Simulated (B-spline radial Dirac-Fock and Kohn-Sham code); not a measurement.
**Ionisation of each subshell: Fr⁸⁺**

System: Fr⁸⁺, 1s2 2s2 2p6 3s2 3p6 3d10 4s2 4p6 4d10 4f14 5s2 5p6 5d10 6s1; nuclear rms radius 5.6951 fm (A = 223).

Input file task.json (cfg lists n, l and occupation; rrms is the nuclear radius in fm):

```json
{"items": [{
  "Z": 87,
  "q": 8,
  "cfg": [[1, 0, 2], [2, 0, 2], [2, 1, 6], [3, 0, 2], [3, 1, 6], [3, 2, 10], [4, 0, 2], [4, 1, 6], [4, 2, 10], [4, 3, 14], [5, 0, 2], [5, 1, 6], [5, 2, 10], [6, 0, 1]],
  "A": 223,
  "rrms": 5.6951,
  "do": ["binding"]
}]}
```

Run with: `python xray_run.py task.json out`

The computed values come from a radial atomic solver: Dirac-Fock energy differences between relaxed states, corrected for Breit and QED terms. The model has no electron correlation. Energies are counted from the vacuum level. Subshells whose hole state is unreliable or did not converge are left out.

All terms are in eV, carry their sign (relaxation lowers the binding energy) and add up to the binding energy; ⟨r⟩ is the mean radius of the orbital in the initial state.

| subshell | −ε (Koopmans) | relaxation | Gaunt | retardation | self-energy | vacuum polarisation | binding energy | ⟨r⟩ (bohr) |
| --- | --- | --- | --- | --- | --- | --- | --- | --- |
| K (1s) | 101939.1 | -95.98 | -436.98 | 41.70 | -273.18 | 63.04 | 101237.7 | 0.015 |
| L1 (2s) | 18889.6 | -56.12 | -51.47 | 3.89 | -43.02 | 9.48 | 18752.3 | 0.061 |
| L2 (2p1/2) | 18154.8 | -61.49 | -87.47 | 8.73 | -2.65 | 0.88 | 18012.8 | 0.050 |
| L3 (2p3/2) | 15241.7 | -56.43 | -56.96 | 13.13 | -3.80 | -0.30 | 15137.4 | 0.060 |
| M1 (3s) | 4812.8 | -30.05 | -9.85 | 0.71 | -10.07 | 2.19 | 4765.8 | 0.160 |
| M2 (3p1/2) | 4481.1 | -31.44 | -16.97 | 1.42 | -0.86 | 0.22 | 4433.5 | 0.151 |
| M3 (3p3/2) | 3812.5 | -28.65 | -10.61 | 2.59 | -0.98 | -0.09 | 3774.8 | 0.168 |
| M4 (3d3/2) | 3281.7 | -32.11 | -7.53 | 0.72 | 0.67 | -0.10 | 3243.3 | 0.145 |
| M5 (3d5/2) | 3143.5 | -31.16 | -5.22 | 0.78 | 0.31 | -0.09 | 3108.1 | 0.151 |
| N1 (4s) | 1282.8 | -11.68 | -2.15 | 0.16 | -2.61 | 0.57 | 1267.1 | 0.350 |
| N2 (4p1/2) | 1135.0 | -11.65 | -3.80 | 0.31 | -0.17 | 0.05 | 1119.8 | 0.350 |
| N3 (4p3/2) | 963.6 | -10.18 | -2.13 | 0.60 | -0.21 | -0.03 | 951.7 | 0.383 |
| N4 (4d3/2) | 725.0 | -10.28 | -1.13 | 0.09 | 0.19 | -0.03 | 713.9 | 0.384 |
| N5 (4d5/2) | 692.8 | -9.83 | -0.60 | 0.11 | 0.11 | -0.03 | 682.6 | 0.394 |
| N6 (4f5/2) | 379.2 | -10.30 | 0.17 | -0.08 | 0.16 | -0.02 | 369.1 | 0.393 |
| N7 (4f7/2) | 371.4 | -10.06 | 0.40 | -0.08 | 0.13 | -0.02 | ? | 0.399 |
| O2 (5p1/2) | 291.7 | -2.31 | -0.73 | 0.05 | -0.02 | 0.01 | 288.7 | 0.793 |
| O3 (5p3/2) | 254.7 | -1.83 | -0.37 | 0.12 | -0.03 | -0.01 | 252.6 | 0.867 |
| O4 (5d3/2) | 168.9 | -1.42 | -0.11 | 0.00 | 0.05 | -0.01 | 167.5 | 0.986 |
| O5 (5d5/2) | 163.6 | -1.29 | -0.02 | 0.01 | 0.03 | -0.01 | 162.3 | 1.015 |
| P1 (6s) | 120.9 | -0.24 | -0.10 | 0.01 | -0.14 | 0.03 | 120.4 | 1.591 |

Q: Which binding energy belongs in the row of N7 (4f7/2)?

A: 361.8 eV, the sum of the terms in that row (to rounding).

For the deepest level, K (1s), the Breit terms make up -0.390 % of the binding energy, QED -0.208 % and orbital relaxation -0.095 %.

Going to the tabulated ground configuration of the next ion removes an electron from P1 (6s), computed at 120.4 eV. NIST lists 120 ± 2.2 eV as the ionisation energy of this species (theoretical), -0.44 eV from the computed value, within the stated uncertainty.
